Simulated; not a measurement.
Q: All-electron atom: the dubnium ion Db2+ in [Rn] 5f14 6d2 7s1 (the NIST ground configuration). Method: scalar-relativistic Kohn-Sham, LDA (Slater exchange, VWN5 correlation), spin-polarised, spherical densities, point nucleus; open shells are filled with parallel spins first (spin-orbit coupling, left out, can overturn this in heavy ions); hard spherical wall at 15 bohr; computed with a radial shooting solver on a logarithmic mesh with Libxc functionals. Some entries of the table are withheld. Estimate them.

orbital  occ.  eigenvalue (eV)  r(max) (bohr)
1s up       1        -162275.8       0.006172
1s down     1        -162275.8       0.006172
2s up       1        -32042.00        0.03866
2s down     1        -32041.95        0.03866
2p up       3        -25011.56        0.03477
2p down     3        -25011.52        0.03477
3s up       1        -8431.737         0.1109
3s down     1        -8431.716         0.1109
3p up       3        -6539.129         0.1176
3p down     3        -6539.109         0.1176
3d up       5        -5250.244        0.09689
3d down     5        -5250.213        0.09689
4s up       1        -2324.191         0.2458
4s down     1        -2324.150         0.2458
4p up       3        -1711.092         0.2705
4p down     3        -1711.049         0.2705
4d up       5        -1220.229         0.2729
4d down     5        -1220.181         0.2729
4f up       7        -739.8131         0.2314
4f down     7        -739.7696         0.2314
5s up       1        -571.4868         0.4948
5s down     1        -571.4033         0.4948
5p up       3        -371.3776         0.5603
5p down     3        -371.2967         0.5603
5d up       5        -198.6985         0.6210
5d down     5        -198.6003         0.6210
6s up       1        -102.5224          1.019
6s down     1        -102.0282          1.018
6p up       3         -54.9821          1.249
6p down     3         -53.9914          1.244
5f up       7         -41.2624         0.7226
5f down     7         -40.9685         0.7221
7s up       1         -21.8067          2.451
7s down     0         -19.9338          2.456
6d up       2         -19.6711          1.767
6d down     0         -17.9434          1.738
7p up       0         -13.3871          3.249
7p down     0         -12.0952          3.354
7d up       0              (1)          5.107
7d down     0              (2)          5.374
6f up       0          -4.8566          4.579
6f down     0          -4.3436          5.342

A: 
(1) 7d up eigenvalue (eV): -6.4035
(2) 7d down eigenvalue (eV): -6.0352

Timing: the run behind this took 0.45 s on one thread (processor not recorded).
